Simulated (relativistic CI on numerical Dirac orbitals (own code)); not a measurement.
**Radial parameters of Es50+**

Method of calculation: Dirac-Coulomb-Breit CI, orbitals from a KLI potential per configuration, model QED (radiative potential, 1s self-energy scaled to tabulated hydrogen-like ionisation energies), unscaled Slater integrals (own radial code, finite nucleus).

Slater integrals F^k, G^k are unscaled and averaged over j, outside the closed core [Ar] 3d10; ζ comes from projecting the Hamiltonian with its Breit term on Σ l·s of the shell.

- 4s2.4p6.4d10.4f3: F^2(4f,4f) = 395950, F^4(4f,4f) = 259990, F^6(4f,4f) = 190770, ζ(4f) = 51802 cm⁻¹; <r>(4f) = 0.2694, <r^2>(4f) = 0.08229 (bohr units).
- 4s2.4p6.4d9.4f4: ζ(4d) = 245080, F^2(4f,4f) = 395390, F^4(4f,4f) = 259600, F^6(4f,4f) = 190470, F^2(4d,4f) = 345580, F^4(4d,4f) = 224080, G^1(4d,4f) = 344180, G^3(4d,4f) = 240270, G^5(4d,4f) = 177420, ζ(4f) = 51473 cm⁻¹; <r>(4d) = 0.2914, <r^2>(4d) = 0.09727, <r>(4f) = 0.2697, <r^2>(4f) = 0.0825 (bohr units).
- 4s2.4p6.4d10.4f2.5s: F^2(4f,4f) = 398360, F^4(4f,4f) = 261660, F^6(4f,4f) = 192030, ζ(4f) = 52541, G^3(4f,5s) = 51230 cm⁻¹; <r>(4f) = 0.268, <r^2>(4f) = 0.08142, <r>(5s) = 0.4791, <r^2>(5s) = 0.2567 (bohr units).

Averages of the first 10 configurations, taken without configuration mixing, which lowers the lowest level and can move excited configurations by several eV; other configurations of the list can lie among them:

```json
{"Configuration": "4s2.4p6.4d10.4f3", "Parity": "odd", "States": "364", "Average energy above the lowest level (eV)": "48.7"}
{"Configuration": "4s2.4p6.4d9.4f4", "Parity": "even", "States": "10010", "Average energy above the lowest level (eV)": "438.3"}
{"Configuration": "4s2.4p6.4d10.4f2.5s", "Parity": "even", "States": "182", "Average energy above the lowest level (eV)": "562.1"}
{"Configuration": "4s2.4p5.4d10.4f4", "Parity": "odd", "States": "6006", "Average energy above the lowest level (eV)": "918.0"}
{"Configuration": "4s2.4p6.4d10.4f2.5p", "Parity": "odd", "States": "546", "Average energy above the lowest level (eV)": "756.9"}
{"Configuration": "4s2.4p6.4d10.4f.5s2", "Parity": "odd", "States": "14", "Average energy above the lowest level (eV)": "1093.2"}
{"Configuration": "4s.4p6.4d10.4f4", "Parity": "even", "States": "2002", "Average energy above the lowest level (eV)": "1380.2"}
{"Configuration": "4s2.4p6.4d9.4f3.5s", "Parity": "odd", "States": "7280", "Average energy above the lowest level (eV)": "947.3"}
{"Configuration": "4s2.4p6.4d10.4f.5s.5p", "Parity": "even", "States": "168", "Average energy above the lowest level (eV)": "1283.6"}
{"Configuration": "4s2.4p6.4d10.4f2.5d", "Parity": "even", "States": "910", "Average energy above the lowest level (eV)": "962.2"}
```

The calculation behind this needed 2.3 s on one thread (processor not recorded).
